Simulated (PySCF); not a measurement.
C$_{3}$H$_{9}$Sb (SMILES [CH3][Sb]([CH3])[CH3]), singlet, geometry from GFN2-xTB (core potentials on Sb). Base run: DF-PBE0/def2-SVP run with PySCF.

Here is a job for PySCF.
```python
from pyscf import gto, scf, dft

mol = gto.Mole()
mol.atom = '''
    Sb   -0.006738    0.007403    0.431424
    C     0.192544   -1.823265   -0.714740
    H     1.117611   -2.323686   -0.452256
    H     0.198144   -1.591922   -1.774437
    H    -0.636971   -2.486204   -0.496815
    C     1.489217    1.049401   -0.743781
    H     2.476040    0.671277   -0.502375
    H     1.458237    2.110237   -0.523020
    H     1.295101    0.897088   -1.800014
    C    -1.646684    0.735326   -0.787370
    H    -2.551984    0.187230   -0.552656
    H    -1.408723    0.601973   -1.837180
    H    -1.814271    1.787682   -0.588540
'''
mol.basis = 'def2-svp'
mol.ecp = {'Sb': 'def2-svp'}
mol.charge = 0
mol.spin = 0
mol.verbose = 4
mol.build()

mf = dft.RKS(mol)
mf.xc = 'pbe0'
mf = mf.density_fit(auxbasis='def2-universal-jkfit')
mf.kernel()
mf.analyze()
```

Variants of this job, named by their change:

| change | ΔE vs base (eV) | <S^2> | SCF cycles | dipole (D) |
|---|---|---|---|---|
| base | 0.00 | 0.000 | 10 | 0.61 |
| reference = unrestricted | 0.00 | 0.000 | 10 | 0.61 |
| charge = 1; multiplicity = 4 | 14.48 | 3.765 | 41 | - |
| charge = 1; multiplicity = 4; reference = restricted open-shell | [?] | 3.750 | 23 | - |
| charge = 1; multiplicity = 2; reference = restricted open-shell | 8.45 | 0.750 | 11 | - |
| charge = -1; multiplicity = 2 | 2.24 | 0.753 | 26 | - |
| charge = 0; multiplicity = 5 | [?] | [?] | 27 | [?] |
| charge = 1; multiplicity = 2 | 8.43 | 0.752 | 13 | - |
| charge = 0; multiplicity = 3 | 4.84 | 2.005 | 47 | 0.79 |
| charge = 2; multiplicity = 1 | [?] | 0.000 | 13 | - |
| charge = 0; multiplicity = 3; reference = restricted open-shell | 4.88 | 2.000 | 39 | 0.79 |

Task: Some entries are withheld; supply them.

Result: 
- charge = 1; multiplicity = 4; reference = restricted open-shell, ΔE vs base (eV): 14.60
- charge = 0; multiplicity = 5, ΔE vs base (eV): 10.76
- charge = 0; multiplicity = 5, <S^2>: 6.011
- charge = 0; multiplicity = 5, dipole (D): 3.32
- charge = 2; multiplicity = 1, ΔE vs base (eV): 23.83

Open shells are given as the SCF converged; they aren't shown to be the lowest states, and a large step between rows can be another state.

All states are at the same geometry, so the differences are vertical. Another spin state of an ion may lie lower. Anions depend strongly on diffuse functions, and one that lies above the neutral species isn't bound at this level. A row whose <S^2> is well above S(S+1) is a mixture of spin states.
